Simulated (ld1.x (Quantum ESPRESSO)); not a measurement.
The numbers below are computed, except where a source is named.
# Pseudopotentials across the periodic table

Generated with ld1.x 7.5 (TM, RRKJ, ultrasoft, PAW), atompaw 4.2 or ONCVPSP 4.0.1. The cutoff is in Ry: for ld1.x and atompaw files where the sum of valence levels is converged to 10 mRy in a Bessel basis, for ONCV files where the hardest occupied wave has 1 mHa per electron of residual kinetic energy. The error is the largest all-electron minus pseudo excitation energy over each file’s own test configurations (ionisations up to +4, promotions, holes and added fractions of an electron), all of which were solved. The labels leave out finer settings (local radius, basis sizes, second energies), which also bear on the numbers. Spin-polarised tests are not counted. The rows are a selection from randomly drawn settings: files with unsolved tests, undetermined cutoffs or missed reference levels are left out.

A true bound ghost makes a file unfit for plane-wave use even where its test errors are small: the radial tests pick states by their node count and pass the ghost by.

```csv
element,potential,cutoff (Ry),largest error (meV),bound ghosts
F,"RRKJ, Wu–Cohen, scalar-relativistic, rc 0.80/1.45/1.10 (spd), local p, core correction yes, reference 2s2 2p5",140,+598,none
Cu,"TM, PBE, scalar-relativistic, rc 1.98/1.14/1.24 (spd), local smoothed, core correction yes, reference 3p6 3d10 4s1 4p0",160,-179,none
Br,"TM, PBEsol, scalar-relativistic, rc 1.50/1.25/1.00 (spd), local p, core correction yes, reference 3d10 4s2 4p5",300,-917,s
Br,"TM, PBE, scalar-relativistic, rc 1.20/1.20/0.95 (spd), local d, core correction yes, reference 4s1.75 4p5.25",90,-40,"s, p"
Os,"TM, LDA (PZ), scalar-relativistic, rc 2.05/1.25/1.90 (spd), local s, core correction no, reference 5p6 5d6 6s1.75 6p0",110,-679,none
Am,"TM, BLYP, scalar-relativistic, rc 1.90/2.10/2.20 (spd), local smoothed, core correction yes, reference 6s2 6p6 6d0 7s0 7p0",45,-280,none
```

(1) Fill in the row for Po: PAW, PBEsol, scalar-relativistic, rc 2.15/2.55/1.60 (spd), local smoothed, core correction yes, reference 5d10 6s2 6p4.

(2) Fill in the row for Sn: ultrasoft, BLYP, non-relativistic, rc 1.90/2.90/1.05 (spd), local smoothed, core correction yes, reference 4d10 5s2 5p2.

Answers

(1) cutoff 55 Ry, largest error -56 meV, bound ghosts: none.

(2) cutoff 110 Ry, largest error -281 meV, bound ghosts: p, s.

Time and hardware: 8 timed runs behind this needed 1.4 to 3.9 s of wall time each (median 1.7 s), on one thread (processor not recorded).
